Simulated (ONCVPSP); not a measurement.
**Scattering properties, ONCV potential for In (Z = 49)**

ONCVPSP 4.0.1 input, shortened (lines: element, Z, core and valence counts, functional; n l f; lmax; l rc ep ncon nbas qcut; lloc lpopt rc5 dvloc0; l nproj debl; icmod fcfact rcfact), PBE, scalar-relativistic:

```
  In 49.00    9    2        4      upf
    1    0    2.00
    2    0    2.00
    2    1    6.00
    3    0    2.00
    3    1    6.00
    3    2   10.00
    4    0    2.00
    4    1    6.00
    4    2   10.00
    5    0    2.00
    5    1    0.50
    1
    0    1.85    0.00    5   10    2.70
    1    2.50    0.00    3    6    3.60
    4    5    1.65   -1.00
    0    1    3.10
    1    1    0.60
    2    0.55    1.20
```

The phase is arctan(r·R′/R) of the radial function R(r), unwrapped; energies in Ha, scanned from -2 to 5 Ha. A pole is an energy at which the radial function vanishes at the test radius. The pseudo phase is shifted by a multiple of π to meet the all-electron one at the reference energy, and phase errors are pseudo minus all-electron; the curves can meet again beyond the range given. Levels narrower than the energy grid can be missing from the lists of poles.

Q: For each channel, where are the poles, and over which energies does the pseudopotential scatter like the atom?

A:

| channel | radius (bohr) | reference energy (Ha) | poles, all-electron | poles, pseudo | unbroken range about the reference energy with phases within 0.05 rad | phase error 1 Ha above the reference energy (rad) |
| --- | --- | --- | --- | --- | --- | --- |
| s | 1.88 | -0.42 | 2.73 | 2.22 | -1.7 to 2.4 | -0.009 |
| p | 2.54 | -0.20 | 1.12 | 0.32, 1.37 | below 0.2 | -3.086 |

Note: ghosts flagged at negative energy: s at -56.7 eV; GHOST(+) flagged for p at 9.8 eV. A true bound ghost makes a file unfit for plane-wave use.

Phases in the s channel:

| E (Ha) | all-electron | pseudo |
| --- | --- | --- |
| -1.98 | 1.080 | 1.249 |
| -1.62 | 0.960 | 0.992 |
| -1.26 | 0.757 | 0.767 |
| -0.90 | 0.388 | 0.390 |
| -0.54 | -0.196 | -0.196 |
| -0.18 | -0.735 | -0.736 |
| 0.18 | -1.051 | -1.055 |
| 0.54 | -1.228 | -1.236 |
| 0.90 | -1.336 | -1.349 |
| 1.26 | -1.409 | -1.427 |
| 1.62 | -1.462 | -1.487 |
| 1.98 | -1.504 | -1.538 |
| 2.34 | -1.538 | -1.587 |
| 2.70 | -1.569 | -1.639 |
| 3.06 | -1.597 | -1.704 |
| 3.42 | -1.624 | -1.806 |
| 3.78 | -1.652 | -2.023 |
| 4.14 | -1.683 | -2.782 |
| 4.50 | -1.719 | -4.002 |
| 4.86 | -1.764 | -4.361 |

The ONCVPSP run behind this took 2.3 s (wall time) on one thread (processor not recorded).
